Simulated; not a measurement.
No26+, configuration [Xe] 4f14 5d8. All-electron calculation, scalar-relativistic Kohn-Sham, PBE, spin-polarised, spherical densities, finite nucleus; open shells are filled with parallel spins first (spin-orbit coupling, left out, can overturn this in heavy ions); Fermi nuclear charge, rms radius 5.9 fm (estimated from 0.836 A^(1/3) + 0.57 fm). Program: a radial shooting solver on a logarithmic mesh with Libxc functionals.

Normalised radial functions P(r) = r R(r), r in bohr:

```
   r/bohr * 6s down (the largest magnitude, 1.18, reaches the edge; | marks zero)
 0.000647                             | *
0.0009808                             |  *
 0.001475                             |   *
 0.002236                             |   *
 0.003362                             |    *
 0.005097                             |    *
 0.007665                             |   *
  0.01162                             |*
  0.01761                         *   |
  0.02649                      *      |
  0.04015                        *    |
  0.06038                             |  *
  0.09153                             |         *
   0.1376                             *
   0.2086               *             |
   0.3138                             |   *
   0.4756                             |                 *
   0.7153            *                |
    1.084  *                          |
     1.63                       *     |
    2.472                             *
```

6s down (empty): eigenvalue -593.57 eV, 5 radial nodes at r = 0.0126, 0.0532, 0.137, 0.296, 0.605 bohr, <r> = 0.931 bohr, 90 % of the charge inside 1.28 bohr.

Timing: the calculation behind this took 0.3 s (wall time) on one thread (processor not recorded).
